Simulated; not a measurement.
Np, 93 electrons, occupied as [Rn] 5f4 6d1 7s2. Method: scalar-relativistic Kohn-Sham, Slater X-alpha with alpha = 0.972, spin-polarised, spherical densities, finite nucleus; open shells are filled with parallel spins first (spin-orbit coupling, left out, can overturn this in heavy ions); Fermi nuclear charge, rms radius 5.7436 fm; computed with a radial shooting solver on a logarithmic mesh with Libxc functionals.

Unscreened Slater integrals over Kohn-Sham orbitals (cm^-1). They are taken over the spin-up orbitals.

\begin{tabular}{lr}
integral & value \\ \hline
F0(6d,6d) & 71475 \\
F2(6d,6d) & 37176 \\
F4(6d,6d) & 24509 \\
F0(6d,7s) & 60132 \\
G2(6d,7s) & 22671 \\
F0(6d,5f) & 89169 \\
F2(6d,5f) & 29169 \\
F4(6d,5f) & 15530 \\
G1(6d,5f) & 17040 \\
G3(6d,5f) & 12686 \\
G5(6d,5f) & 9536.8 \\
F0(6d,6p) & 85141 \\
F2(6d,6p) & 38913 \\
G1(6d,6p) & 41237 \\
G3(6d,6p) & 25789 \\
F0(7s,7s) & 54172 \\
F0(7s,5f) & 68339 \\
G3(7s,5f) & 4195.8 \\
F0(7s,6p) & 66320 \\
G1(7s,6p) & 6459.8 \\
F0(5f,5f) & 155000 \\
F2(5f,5f) & 76824 \\
F4(5f,5f) & 49976 \\
F6(5f,5f) & 36609 \\
F0(5f,6p) & 127390 \\
F2(5f,6p) & 57800 \\
G2(5f,6p) & 39506 \\
G4(5f,6p) & 29015 \\
F0(6p,6p) & 114330 \\
F2(6p,6p) & 62457 \\
\end{tabular}

Derived for the open shells (J is the average intra-shell exchange parameter used in DFT+U). 5f: F4/F2 = 0.651, F6/F2 = 0.477, J = (286 F2 + 195 F4 + 250 F6)/6435 = 6351 cm^-1. 6d: Racah B = F2/49 - 5 F4/441 = 480.8 cm^-1, C = 35 F4/441 = 1945 cm^-1, C/B = 4.05, F4/F2 = 0.659, J = (F2 + F4)/14 = 4406 cm^-1.

Timing: the calculation behind this needed 0.3 s on one thread (processor not recorded).
